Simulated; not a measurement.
Reaction (ligand exchange at a Ge–N bond): `C[O][Ge]([CH3])([NH2])[F]` + H₂S → `C[O][Ge]([CH3])([F])[SH]` + NH₃

Gas-phase electronic energies from the program, PBE0-D4/def2-TZVP geometries. CCSD(T)/CBS is the MP2 limit (def2-TZVPP, def2-QZVPP) plus CCSD(T) − MP2 in def2-TZVPP, frozen cores. This one scheme is used for every species. DFT in def2-TZVPP. B3LYP here is the variant with VWN-RPA as its local correlation; programs differ in this. For Ge outer-core shells are correlated without core-valence functions, which leaves a few kJ/mol of doubt a bond. Scalar relativity is left out up to krypton. One conformer a species, not always the lowest.

```json
{"level": "PBE-D4", "ΔE (kJ/mol)": "-43.7", "difference from CCSD(T)/CBS": "-9.9"}
{"level": "r2SCAN-D4", "ΔE (kJ/mol)": "-39.0", "difference from CCSD(T)/CBS": "-5.2"}
{"level": "PBE0-D4", "ΔE (kJ/mol)": "-40.3", "difference from CCSD(T)/CBS": "-6.5"}
{"level": "B3LYP-D4", "ΔE (kJ/mol)": "-36.9", "difference from CCSD(T)/CBS": "-3.1"}
{"level": "ωB97X-V", "ΔE (kJ/mol)": "-32.5", "difference from CCSD(T)/CBS": "1.3"}
{"level": "ωB97M-V", "ΔE (kJ/mol)": "-34.3", "difference from CCSD(T)/CBS": "-0.5"}
{"level": "B2PLYP", "ΔE (kJ/mol)": "-33.2", "difference from CCSD(T)/CBS": "0.6"}
{"level": "PBE", "ΔE (kJ/mol)": "-42.0", "difference from CCSD(T)/CBS": "-8.2"}
{"level": "r2SCAN", "ΔE (kJ/mol)": "-38.6", "difference from CCSD(T)/CBS": "-4.8"}
{"level": "PBE0", "ΔE (kJ/mol)": "-38.6", "difference from CCSD(T)/CBS": "-4.8"}
{"level": "B3LYP", "ΔE (kJ/mol)": "-33.9", "difference from CCSD(T)/CBS": "-0.1"}
{"level": "HF/def2-TZVPP", "ΔE (kJ/mol)": "-23.3", "difference from CCSD(T)/CBS": "10.5"}
{"level": "MP2/def2-TZVPP", "ΔE (kJ/mol)": "-33.7", "difference from CCSD(T)/CBS": "0.1"}
{"level": "SCS-MP2/def2-TZVPP", "ΔE (kJ/mol)": "-30.0", "difference from CCSD(T)/CBS": "3.8"}
{"level": "CCSD/def2-TZVPP", "ΔE (kJ/mol)": "-27.6", "difference from CCSD(T)/CBS": "6.2"}
{"level": "CCSD(T)/def2-TZVPP", "ΔE (kJ/mol)": "-30.2", "difference from CCSD(T)/CBS": "3.6"}
{"level": "HF/def2-QZVPP", "ΔE (kJ/mol)": "-22.9", "difference from CCSD(T)/CBS": "10.9"}
{"level": "MP2/def2-QZVPP", "ΔE (kJ/mol)": "-35.7", "difference from CCSD(T)/CBS": "-1.9"}
{"level": "SCS-MP2/def2-QZVPP", "ΔE (kJ/mol)": "-31.7", "difference from CCSD(T)/CBS": "2.1"}
{"level": "HF/CBS(def2)", "ΔE (kJ/mol)": "-22.8", "difference from CCSD(T)/CBS": "11.0"}
{"level": "MP2/CBS(def2)", "ΔE (kJ/mol)": "-37.3", "difference from CCSD(T)/CBS": "-3.5"}
{"level": "CCSD/CBS(def2)", "ΔE (kJ/mol)": "-31.1", "difference from CCSD(T)/CBS": "2.7"}
{"level": "CCSD(T)/CBS", "ΔE (kJ/mol)": "-33.8", "difference from CCSD(T)/CBS": "0"}
```

Largest T1 diagnostic among the species: 0.012.

From PBE to PBE0 (25 % exact exchange), in def2-TZVPP and without D4, ΔE moves by +3.4 kJ/mol. The D4 term adds −3.1 kJ/mol with B3LYP and −1.7 kJ/mol with PBE0; it sums over pairs of atoms, weighted by their polarisabilities, and B3LYP, whose exchange is more repulsive, gets the larger term. In def2-TZVPP, CCSD(T) changes the Hartree–Fock value by −6.9 kJ/mol (the triples alone add −2.6 kJ/mol) and MP2 changes it by −10.5 kJ/mol.

CCSD(T)/CBS has its own doubt, a few kJ/mol and more with outer-core shells, so smaller differences from it don't rank the levels.

Wall-clock times of runs on species here (3 to 14 atoms): B97M-V/def2-TZVPP single point (2 runs), 0.55 to 1.2 s each on 2 threads; B3LYP-D4/def2-TZVPP single point (4 runs), 0.25 to 11 s each on 2 threads, plus one NVIDIA H100 GPU for 2 of the runs; wB97X-V/def2-TZVPP single point (4 runs), 0.45 to 14 s each on 2 threads, plus one NVIDIA H100 GPU for 2 of the runs; CCSD(T)/def2-TZVPP single point (4 runs), 0.3 to 26 s each on 2 threads, plus one NVIDIA H100 GPU for 2 of the runs; CCSD(T)/def2-QZVPP single point (2 runs), 8 to 10 s each on 2 threads; MP2/def2-QZVPP single point (2 runs), 4.5 to 20 s each on one NVIDIA H100 GPU, with 2 threads. The processor was AMD EPYC 7R13 (where recorded). Some hosts and some GPUs were shared, and the program was a development build.
